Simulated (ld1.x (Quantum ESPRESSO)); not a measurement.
**Scattering properties, PAW potential for curium**

* Element: curium
* Generator: ld1.x (Quantum ESPRESSO) 7.5
* Type: PAW
* Functional: PBEsol
* Relativity: scalar-relativistic
* Frozen core: [Rn]
* Valence charge: 10
* Reference configuration: 5f7 6d1 7s0 7p0 (charge +2)
* Partial waves: 7s (bound, empty): rcut 1.15, rcutus 1.50 bohr; 7s channel at 1.35 Ry: rcut 1.15, rcutus 1.50 bohr; 7p (bound, empty): rcut 2.80, rcutus 3.05 bohr; 7p channel at 0.05 Ry: rcut 2.80, rcutus 3.05 bohr; 6d (bound): rcut 3.00, rcutus 3.65 bohr; 6d channel at -0.7 Ry: rcut 3.00, rcutus 3.65 bohr; 5f (bound): rcut 1.30, rcutus 1.75 bohr; 5f channel at 0.1 Ry: rcut 1.30, rcutus 1.75 bohr
* Local potential: all-electron potential smoothed inside 2.60 bohr (lloc = -1)
* Core correction: Bessel-smoothed model core, default radius (core density twice the valence density)
* Augmentation charge: BESSEL, radius 1.05 bohr

The phase is arctan(r·u′/u) with u = r·R(r), unwrapped; energies in Ry, scanned from -4 to 5 Ry. A pole is an energy at which the radial function vanishes at the test radius. The pseudo phase is shifted by a multiple of π to meet the all-electron one at the reference energy, and phase errors are pseudo minus all-electron; the curves can meet again beyond the range given. Levels narrower than the energy grid can be missing from the lists of poles.

A narrow feature of the pseudo curve, probably an extra level, lies near -0.56 Ry in the p channel; the grid steps over it, so the window and error are not given (n/a).

Problem. For each channel, where are the poles, and over which energies does the pseudopotential scatter like the atom?

Solution.

```json
{"channel": "s", "radius (bohr)": "3.97", "reference energy (Ry)": "-1.16", "poles, all-electron": "-0.59, 3.35", "poles, pseudo": "-0.59, 3.35", "unbroken range about the reference energy with phases within 0.05 rad": "the whole range", "phase error 1 Ry above the reference energy (rad)": "+0.000"}
{"channel": "p", "radius (bohr)": "3.97", "reference energy (Ry)": "-0.76", "poles, all-electron": "-2.91, 0.43, 4.77", "poles, pseudo": "0.42, 4.41", "unbroken range about the reference energy with phases within 0.05 rad": "n/a", "phase error 1 Ry above the reference energy (rad)": "n/a"}
{"channel": "d", "radius (bohr)": "3.97", "reference energy (Ry)": "-1.07", "poles, all-electron": "-0.87, 2.08", "poles, pseudo": "-1.20, -0.87, 3.90", "unbroken range about the reference energy with phases within 0.05 rad": "-1.1 to 0.0", "phase error 1 Ry above the reference energy (rad)": "+0.029"}
{"channel": "f", "radius (bohr)": "3.97", "reference energy (Ry)": "-1.52", "poles, all-electron": "-1.51, 1.05, 4.54", "poles, pseudo": "-1.51, 1.05, 4.61", "unbroken range about the reference energy with phases within 0.05 rad": "below 2.5", "phase error 1 Ry above the reference energy (rad)": "+0.000"}
```

Note: ghost states, extra bound levels that the all-electron valence spectrum of the same l lacks: s at -69.5 eV, d at -16.5 eV (p not tested). A true bound ghost makes a file unfit for plane-wave use. Its overlap operator is not positive definite in a basis up to 400 Ry (lowest eigenvalue p -2.72), so the file is unfit for use: the generalised eigenproblem breaks down once the basis is large enough, and its test numbers describe a broken file. The 7s radius (1.50 bohr) lies inside the outermost node of the all-electron wave (1.59 bohr), which a nodeless pseudo-wave cannot match soundly.

Phases in the p channel:

```csv
E (Ry),all-electron,pseudo
-4.00,1.419,-1.720
-3.52,1.402,-1.735
-3.04,1.342,-1.754
-2.56,-1.765,-1.783
-2.08,-1.816,-1.829
-1.60,-1.905,-1.920
-1.12,-2.174,-2.195
-0.64,-3.772,-3.801
-0.16,-4.529,-4.532
0.32,-4.689,-4.691
0.80,-4.775,-4.786
1.28,-4.857,-4.899
1.76,-5.002,-5.223
2.24,-5.640,-7.154
2.72,-7.375,-7.643
3.20,-7.669,-7.753
3.68,-7.761,-7.806
4.16,-7.811,-7.840
4.64,-7.846,-7.866
```

Time and hardware: the run behind this needed 2.5 s on one thread (processor not recorded).
